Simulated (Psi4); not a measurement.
C₅H₅In, singlet, at a GFN2-xTB geometry (such geometries of metal compounds can be far from the true shape) (all electrons, no relativity); B3LYP/STO-3G in Psi4.

Here is a job for Psi4.
```
memory 2 GB

molecule mol {
0 1
In    0.678884    0.066529   -0.696121
C    -0.461432   -1.123396    1.331011
C    -1.468465   -0.979072    0.362706
C    -1.744480    0.391061    0.224470
C    -0.908033    1.093527    1.107340
C    -0.115066    0.157541    1.791219
H    -0.107972   -2.058657    1.740288
H    -2.020906   -1.784503   -0.099078
H    -2.545217    0.818166   -0.361668
H    -0.956325    2.152550    1.315408
H     0.549975    0.374576    2.614488
}

set {
  basis sto-3g
  reference rks
  scf_type pk
  puream true
  d_convergence 1e-8
  dft_radial_points 99
  dft_spherical_points 590
}

energy('b3lyp')
print_variables()
```

It wrote (shortened):

```
   => Loading Basis Set <=

    Name: STO-3G
    Role: ORBITAL
    Keyword: BASIS

         ---------------------------------------------------------
                                   SCF
               by Justin Turney, Rob Parrish, Andy Simmonett
                          and Daniel G. A. Smith
                              RKS Reference
         ---------------------------------------------------------

  ==> Geometry <==

    Molecular point group: c1
    Full point group: C1

    Geometry (in Angstrom), charge = 0, multiplicity = 1:

       Center              X                  Y                   Z               Mass
    ------------   -----------------  -----------------  -----------------  -----------------
         IN           0.587096640493     0.057533883310    -0.602003148199   114.903878776000
         C           -0.553219359507    -1.132391116690     1.425128851801    12.000000000000
         C           -1.560252359507    -0.988067116690     0.456823851801    12.000000000000
         C           -1.836267359507     0.382065883310     0.318587851801    12.000000000000
         C           -0.999820359507     1.084531883310     1.201457851801    12.000000000000
         C           -0.206853359507     0.148545883310     1.885336851801    12.000000000000
         H           -0.199759359507    -2.067652116690     1.834405851801     1.007825032230
         H           -2.112693359507    -1.793498116690    -0.004960148199     1.007825032230
         H           -2.637004359507     0.809170883310    -0.267550148199     1.007825032230
         H           -1.048112359507     2.143554883310     1.409525851801     1.007825032230
         H            0.458187640493     0.365580883310     2.708605851801     1.007825032230

  Running in c1 symmetry.

  Rotational constants: A =      0.15106  B =      0.05984  C =      0.05984 [cm^-1]
  Rotational constants: A =   4528.68127  B =   1794.08130  C =   1794.08095 [MHz]
  Nuclear repulsion =  486.653895972382600

  Charge       = 0
  Multiplicity = 1
  Electrons    = 84
  Nalpha       = 42
  Nbeta        = 42

  ==> Algorithm <==

  SCF Algorithm Type is PK.
  DIIS enabled.
  MOM disabled.
  Fractional occupation disabled.
  Guess Type is SAD.
  Energy threshold   = 1.00e-06
  Density threshold  = 1.00e-08
  Integral threshold = 1.00e-12

  ==> Primary Basis <==

  Basis Set: STO-3G
    Blend: STO-3G
    Number of shells: 31
    Number of basis functions: 57
    Number of Cartesian functions: 59
[...]
   @RKS iter   9: -5875.98731486604811   -5.37097e-06   1.46327e-05 DIIS
   @RKS iter  10: -5875.98731529392444   -4.27876e-07   4.64637e-06 DIIS
   @RKS iter  11: -5875.98731535720890   -6.32845e-08   2.09019e-06 DIIS
   @RKS iter  12: -5875.98731536840933   -1.12004e-08   4.44549e-07 DIIS
   @RKS iter  13: -5875.98731536919422   -7.84894e-10   1.82573e-08 DIIS
   @RKS iter  14: -5875.98731536919877   -4.54747e-12   4.53036e-09 DIIS
  Energy and wave function converged.

  ==> Post-Iterations <==

   Electrons on quadrature grid:
      Ntotal   =   84.0000020522 ; deviation = 2.052e-06

    Orbital Energies [Eh]
    ---------------------

    Doubly Occupied:

[...]
    Virtual:

[...]
    Final Occupation by Irrep:
              A
    DOCC [    42 ]
    NA   [    42 ]
    NB   [    42 ]

  @RKS Final Energy: -5875.98731536919877

   => Energetics <=

    Nuclear Repulsion Energy =            486.6538959723825997
    One-Electron Energy =               -9100.7091494505657465
    Two-Electron Energy =                2887.3407471164027811
    DFT Exchange-Correlation Energy =    -149.2728090074178340
    Empirical Dispersion Energy =           0.0000000000000000
    VV10 Nonlocal Energy =                  0.0000000000000000
    Total Energy =                      -5875.9873153691987682

Computation Completed

Properties will be evaluated at   0.000000,   0.000000,   0.000000 [a0]

Properties computed using the SCF density matrix

 Multipole Moments:

 ------------------------------------------------------------------------------------
     Multipole            Electronic (a.u.)      Nuclear  (a.u.)        Total (a.u.)
 ------------------------------------------------------------------------------------

 L = 1.  Multiply by 2.5417464519 to convert [e a0] to [Debye]
 Dipole X            :         14.7998965          -14.5700212            0.2298752
 Dipole Y            :          1.4503493           -1.4278219            0.0225274
 Dipole Z            :        -15.1756686           14.9399566           -0.2357120
 Magnitude           :                                                    0.3300155

 ------------------------------------------------------------------------------------

  Variable Map:
  ----------------------------------------------------------------------------
[...]
  Array Variable Map:
  ----------------------------------------------------------------------------
[...]
[...]
```
